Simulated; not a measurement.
Reactions of CH$_{5}$FGeSSi, SMILES `F[Si]1([GeH3])CS1`.

Calculated with an electronic-structure code (gas phase, PBE0-D4/def2-TZVP geometries, no zero-point term in ΔE). CCSD(T)/CBS is the MP2 limit (def2-TZVPP, def2-QZVPP) plus CCSD(T) − MP2 in def2-TZVPP, frozen cores. This one scheme is used for every species. For Ge outer-core shells are correlated without core-valence functions, which leaves a few kJ/mol of doubt a bond. Scalar relativity is left out up to krypton. One conformer a species, not always the lowest.

Q: Order these by ΔE at CCSD(T)/CBS, lowest first. (An estimate is asked.)
A. `F[Si]1([GeH3])CS1` + `CSS` → `CS[S][GeH3]` + `F[SiH]1CS1`
B. `F[Si]1([GeH3])CS1` + `[SiH3]N[SiH2]Cl` → `Cl[SiH2][NH][GeH3]` + `F[Si]1([SiH3])CS1`
C. `F[Si]1([GeH3])CS1` + H₂ → `[GeH3][SiH]1CS1` + H–F
D. `F[Si]1([GeH3])CS1` + H–F → `F[Si]1(F)CS1` + GeH₄
E. `F[Si]1([GeH3])CS1` + HCl → `[Cl][GeH3]` + `F[SiH]1CS1`
F. `F[Si]1([GeH3])CS1` → `F[SiH]1CS1` + `[GeH2]`

A: D (-108.2 kJ/mol), E (-45.9 kJ/mol), A (-26.1 kJ/mol), B (+57.6 kJ/mol), C (+108.3 kJ/mol), F (+191.6 kJ/mol).

Largest T1 diagnostic: 0.013, for `F[Si]1([SiH3])CS1`.

Wall-clock times of runs on species here (2 to 10 atoms): CCSD(T)/def2-QZVPP single point (5 runs), 0.15 to 33 s each on 2 threads; PBE0-D4/def2-TZVP vibrational analysis (13 runs), 0.15 s to 4.1 min each on 2 to 4 threads. They ran on various Arm Neoverse and Intel Xeon processors (where recorded). Some hosts were shared, and the program was a development build.
